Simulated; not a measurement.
Excited configurations of Po III: one electron is placed in a higher orbital outside [Hg] 6p1. The ground configuration is [Hg] 6p2. Calculated with a radial shooting solver on a logarithmic mesh with Libxc functionals: Dirac Kohn-Sham, PBE, spin-unpolarised, spherical densities, finite nucleus; open shells fill j = l - 1/2 first; Fermi nuclear charge, rms radius 5.5628 fm. Excitation = E - E(ground); binding = E(ion) - E, where the ion is the core of charge +3; n* = 3/sqrt(2 binding) in atomic units, and the quantum defect is n - n*.

outer orbital	excitation (eV)	binding (eV)	n*	quantum defect	eigenvalue (eV)
6f5/2	21.423	6.154	4.461	1.539	-5.001
7s1/2	13.138	14.438	2.912	4.088	-12.215
7p1/2	15.810	11.766	3.226	3.774	-9.931
7d3/2	19.919	7.658	3.999	3.001	-6.441
7f5/2	23.322	4.254	5.365	1.635	-3.578

The Delta-SCF ionisation energy is 27.576 eV (NIST Atomic Spectra Database: 27 eV, semi-empirical). Self-interaction in the functional shifts the binding energies and quantum defects, so they are the method's values and not measured ones. Spin polarisation and multiplet splitting are left out, so open shells lie too high by an amount that depends on their filling.

Beside tabulated values, note that spin-unpolarised runs miss the spin-polarisation part of the exchange energy of open shells.

Timing: 7 timed runs behind this took 0.16 to 0.19 s of wall time each (median 0.17 s), on one thread (processor not recorded).
